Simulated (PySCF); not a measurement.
A table of computed properties in which two entries of one column were swapped by mistake.

```
no.                   species (SMILES)  level of the electronic properties  smallest rotational constant  HOMO–LUMO gap  HOMO energy
  1                       O=C=Cc1ccco1                       PBE0/pcSseg-1                     0.425 GHz        4.55 eV     -5.88 eV
  2  C=C(C)[C@@H]1[SiH2][C@H]1O[SiH2]C                       PBE0/pcSseg-1                     0.595 GHz        6.17 eV     -6.41 eV
  3                   CN[P+]1(C)CCPCC1                       PBE0/pcSseg-1                     0.784 GHz        7.22 eV    -10.76 eV
  4        CC[P@]1(=S)C=C[C@@H](C)C=C1                       PBE0/pcSseg-1                     0.680 GHz        5.26 eV     -6.15 eV
  5              FC(F)(F)c1ccc2nccn2c1                       PBE0/pcSseg-1                     1.097 GHz        5.14 eV     -6.71 eV
  6                        N#Cc1scpc1F                     B3LYP/def2-SVPD                     0.869 GHz        4.95 eV     -7.66 eV
  7                      C#Cc1nn(C)cp1                   wB97X-D/def2-SVPD                     0.986 GHz        9.30 eV     -8.51 eV
```

Geometries and rotational constants: GFN2-xTB. Species are written as SMILES; each is one conformer at its optimised geometry, gas phase, non-relativistic unless stated; the electronic structure was computed with PySCF and density fitting.

The conformers computed, where there is a choice (atom-mapped SMILES and torsion angles):
- `[O:1]=[C:2]=[CH:3][c:4]1[cH:5][cH:6][cH:7][o:8]1`: C2–C3–C4–C5 180°
- `[CH2:1]=[C:2]([CH3:3])[C@@H:4]1[SiH2:5][C@H:6]1[O:7][SiH2:8][CH3:9]`: C1–C2–C4–Si5 48°, Si5–C6–O7–Si8 159°, C6–O7–Si8–C9 -55°
- `[CH3:1][CH2:2][P@:3]1(=[S:4])[CH:5]=[CH:6][C@@H:7]([CH3:8])[CH:9]=[CH:10]1`: C1–C2–P3–S4 180°
- `[F:1][C:2]([F:3])([F:4])[c:5]1[cH:6][cH:7][c:8]2[n:9][cH:10][cH:11][n:12]2[cH:13]1`: F1–C2–C5–C6 180°

The conformers of `CN[P+]1(C)CCPCC1` aren't listed.

Question: Which two entries changed places?

Answer: The smallest rotational constant of rows 5 and 1. The true values are 0.425 GHz for `FC(F)(F)c1ccc2nccn2c1` (18 atoms, 94 electrons) and 1.097 GHz for `O=C=Cc1ccco1` (12 atoms, 56 electrons), the smallest and the largest in that column.

Question: Restore the column in rising order.

Answer: row 5: 0.425 GHz, row 2: 0.595 GHz, row 4: 0.680 GHz, row 3: 0.784 GHz, row 6: 0.869 GHz, row 7: 0.986 GHz, row 1: 1.097 GHz.

Question: Give the restored column in cm⁻¹.

Answer: row 1: 0.0366 cm⁻¹, row 2: 0.0198 cm⁻¹, row 3: 0.0261 cm⁻¹, row 4: 0.0227 cm⁻¹, row 5: 0.0142 cm⁻¹, row 6: 0.0290 cm⁻¹, row 7: 0.0329 cm⁻¹.

Wall time of the runs: TDDFT wB97X-D/def2-SVPD (13 atoms), 34 s; TDDFT B3LYP/def2-SVPD (9 atoms), 75 s; PBE0/pcSseg-1 NMR shielding (5 runs, 12 to 25 atoms), 20 s to 3.2 min each. They ran on one thread of various Arm Neoverse and Intel Xeon processors (where recorded). The times give a sense of scale, and aren't a controlled comparison. Some hosts were shared with other jobs.
